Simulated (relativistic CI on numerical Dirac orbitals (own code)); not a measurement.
## N³⁺: computed level list

Method of calculation: Dirac-Coulomb-Breit CI, orbitals from a KLI potential per configuration, model QED, valence Slater integrals scaled by 0.85, P86 correlation energy added to each configuration (own radial code, finite nucleus).

Configurations in the expansion (outside the closed core 1s2): 2s2, 2s 2p, 2p2, 2p 3s, 2p 3p, 2s 3s, 2s 3p, 2s 3d, 2s 4s, 2s 4p, 2s 4d, 2s 4f, 2s 5s, 2s 5p, 2s 5d, 2s 5f, 2s 5g, 3s2, 3s 3p, 3p2. Levels of other configurations are missing.

```csv
No.,Configuration,Term,J,E (eV),%,Next component (%),Landé g
1,2s2,1S,0,0.0000,94,6 2p2 1S,
2,2s 2p,3P°,0,8.4069,100,,
3,2s 2p,3P°,1,8.4143,100,,1.501
4,2s 2p,3P°,2,8.4314,100,,1.501
5,2s 2p,1P°,1,16.2250,100,,1.000
6,2p2,3P,0,21.9801,100,,
7,2p2,3P,1,21.9889,100,,1.501
8,2p2,3P,2,22.0034,100,,1.501
9,2p2,1D,2,23.8657,99,1 2s 3d 1D,1.000
10,2p2,1S,0,29.1458,94,6 2s2 1S,
11,2s 3s,3S,1,46.6277,98,2 2p 3p 3S,2.002
12,2s 3s,1S,0,47.8842,96,3 2p 3p 1S,
13,2s 3p,1P°,1,50.2681,92,6 2p 3s 1P°,1.008
14,2s 3p,3P°,0,50.2888,99,,
15,2s 3p,3P°,1,50.2910,98,2 1P°,1.493
16,2s 3p,3P°,2,50.2950,99,,1.501
17,2s 3d,3D,1,51.9592,99,1 2p 3p 3D,0.499
18,2s 3d,3D,2,51.9596,99,1 2p 3p 3D,1.167
19,2s 3d,3D,3,51.9604,99,1 2p 3p 3D,1.334
20,2s 3d,1D,2,53.1407,98,1 2p2 1D,1.000
21,2p 3s,3P°,0,57.7628,99,,
22,2p 3s,3P°,1,57.7725,99,,1.501
23,2p 3s,3P°,2,57.7929,99,,1.501
24,2p 3s,1P°,1,58.6825,88,6 2s 3p 1P°,1.000
25,2p 3p,1P,1,59.8091,100,,1.000
26,2p 3p,3D,1,60.2138,99,1 2s 3d 3D,0.499
27,2p 3p,3D,2,60.2256,99,1 2s 3d 3D,1.167
28,2p 3p,3D,3,60.2443,99,1 2s 3d 3D,1.334
29,2p 3p,3S,1,60.5315,73,26 2s 4s 3S,2.002
30,2p 3p,3P,0,61.2134,98,1 2s 4s 1S,
```

Energies count from the lowest computed level; ° marks odd parity.

The mean weight of the leading LS term, summed over parents, in these 30 levels is 97 %, and that of the leading jj configuration (from the same eigenvectors) 77 %, so LS coupling describes them better.

Correlation outside the listed configurations is missing or only estimated. Rates and lifetimes follow the computed energies, as ν³ (E1, M1) or ν⁵ (E2), and can be off by large factors. Over the whole run, shown here or not, 48 excited levels up to 554996 cm⁻¹ could be paired with measured ones (the extract of the measured tables used here holds 58 up to that energy). Computed and measured energies differ by 1260 cm⁻¹ on average and 9826 at most. Of these pairs 2 are doubtful; for the other 46 the mean difference is 986 cm⁻¹ and the largest 3607. Levels without a partner can miss by more.

The 5 pairs that miss most, in cm⁻¹ above the ground level. Purity is the weight of the leading LS term in the computed level. A pair is called doubtful where the pairing or the tabulated value may be wrong.

| Level | Measured | Computed | Miss | Purity (%) | Paired by | Pairing |
| --- | --- | --- | --- | --- | --- | --- |
| 2p2 1D_2 | 188882 | 192490 | +3607 | 99 | term | no doubt found |
| 2s 3s 1S_0 | 388855 | 386212 | -2642 | 96 | term | no doubt found |
| 2p 3p 3S_1 | 498046 | 488219 | -9826 | 73 | term | doubtful: the tabulated value was read from a scan |
| 2p 3p 1S_0 | 515570 | 517848 | +2279 | 72 | term | no doubt found |
| 2s 4f 1F°_3 | 521863 | 516577 | -5286 | 100 | term | doubtful: the tabulated value was read from a scan |

Measured levels: Moore, Selected Tables of Atomic Spectra, NSRDS-NBS 3, section 4. The table was read from a scan.

Timing: a run of the calculation behind this took 0.68 s on one thread of Arm Neoverse V1. The host was shared with other jobs, which can slow a run.
